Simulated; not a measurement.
Values are calculated unless marked as measured or tabulated.
P I, 15 electrons, occupied as [Ne] 3s1.5 3p3 3d0.5 (fractional occupations, a model configuration).

Level of theory: Dirac Kohn-Sham, LDA (Slater exchange, Perdew-Wang correlation), spin-unpolarised, spherical densities, point nucleus; open shells fill j = l - 1/2 first (a radial shooting solver on a logarithmic mesh with Libxc functionals).

Energy parts (eV):
| part | energy |
|---|---|
| total | -9265.570 |
| kinetic | 9291.357 |
| electron-nucleus | -22080.076 |
| Hartree | 4113.840 |
| exchange-correlation | -590.691 |

Orbitals (lengths in bohr, moments of r in powers of bohr; <r^-3> diverges for s and p1/2; r(max) is where P^2 peaks):
orbital  occ.  eigenvalue (eV)   r(max)     <r>   <1/r>    <r^-3>  small-component weight
1s1/2       2        -2080.378  0.06784  0.1039   14.60         -                2.82e-03
2s1/2       2        -177.5201   0.4201  0.5218   2.815         -                4.15e-04
2p1/2       2        -129.5012   0.3524  0.4845   2.720         -                3.95e-04
2p3/2       4        -128.5851   0.3541  0.4868   2.704     62.89                3.93e-04
3s1/2     1.5         -17.4715    1.549   1.849  0.7444         -                6.09e-05
3p1/2       2          -8.7459    1.773   2.225  0.6113         -                4.37e-05
3p3/2       1          -8.6835    1.779   2.233  0.6087     4.319                4.35e-05
3d3/2     0.5          -0.4271    11.94   12.71  0.1058  0.007631                1.70e-06
3d5/2       0          -0.4270    11.94   12.71  0.1058  0.007608                1.70e-06

The highest occupied level is 3d3/2 at -0.427 eV. Summed over all electrons, <r^2> = 122.9 bohr^2, which gives a Langevin (diamagnetic) susceptibility term of -97.3 x 10^-6 cm^3/mol.

The run behind this took 0.08 s of wall time on one thread (processor not recorded).
